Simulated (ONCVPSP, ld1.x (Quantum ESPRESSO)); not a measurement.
Pseudopotentials across the periodic table

Generated with ld1.x 7.5 (TM, RRKJ, ultrasoft, PAW), atompaw 4.2 or ONCVPSP 4.0.1. The cutoff is in Ry: for ld1.x and atompaw files where the sum of valence levels is converged to 10 mRy in a Bessel basis, for ONCV files where the hardest occupied wave has 1 mHa per electron of residual kinetic energy. The error is the largest all-electron minus pseudo excitation energy over each file’s own four to seven test configurations (ionisations up to +4, promotions, holes and added fractions of an electron), all of which were solved. The labels leave out finer settings (local radius, basis sizes, second energies), which also bear on the numbers. Spin-polarised tests are not counted. The rows are a selection from randomly drawn settings: files with unsolved tests, undetermined cutoffs or missed reference levels are left out.

```tsv
element	potential	cutoff (Ry)	largest error (meV)	bound ghosts
Ga	ONCV, LDA (Perdew-Wang 92), scalar-relativistic, rc 1.95/2.60 (sp), local smoothed, core correction yes, reference 4s2 4p1, qcut 2.9/2.7, projectors 2/3	44	-42	none
Rb	ONCV, LDA (Perdew-Wang 92), fully relativistic, rc 2.30/2.15/2.30 (spd), local smoothed, core correction yes, reference 4s2 4p6 5s1, qcut 6.6/8/3.7, projectors 2/2/1	30	+2.6	none
Rh	TM, LDA (PZ), scalar-relativistic, rc 1.05/0.95/1.30 (spd), local smoothed, core correction no, reference 4s2 4p6 4d7 5s0 5p0	160	+811	none
Dy	ONCV, PBE, scalar-relativistic, rc 2.35/2.50/2.85 (spd), local smoothed, core correction yes, reference 5s2 5p6 5d1 6s1 6p1, qcut 4.5/4.7/5.1, projectors 2/2/2	17	-112	none
No	ONCV, LDA (Perdew-Wang 92), scalar-relativistic, rc 1.85/2.08/2.85 (spd), local smoothed, core correction yes, reference 6s2 6p6 7s1 7p1, qcut 5/5.4/3.9, projectors 2/2/2	24	+37	none
```

Q: Fill in the row for Sn: TM semilocal, PBEsol, scalar-relativistic, rc 1.65/2.60 (sp), local s, core correction yes, reference 5s2 5p2.

A: cutoff 30 Ry, largest error -355 meV, bound ghosts: none.

Q: Fill in the row for Pa: ONCV, LDA (Perdew-Zunger), scalar-relativistic, rc 2.55/3.00/4.00/1.55 (spdf), local smoothed, core correction yes, reference 5f1.5 6s2 6p6 6d1.5 7s2, qcut 6.1/5.8/3.4/13.3, projectors 2/2/3/1.

A: cutoff 98 Ry, largest error -42 meV, bound ghosts: none.

Cost: 7 timed runs behind this needed 2 to 7.5 s of wall time each (median 5 s), on one thread (processor not recorded).
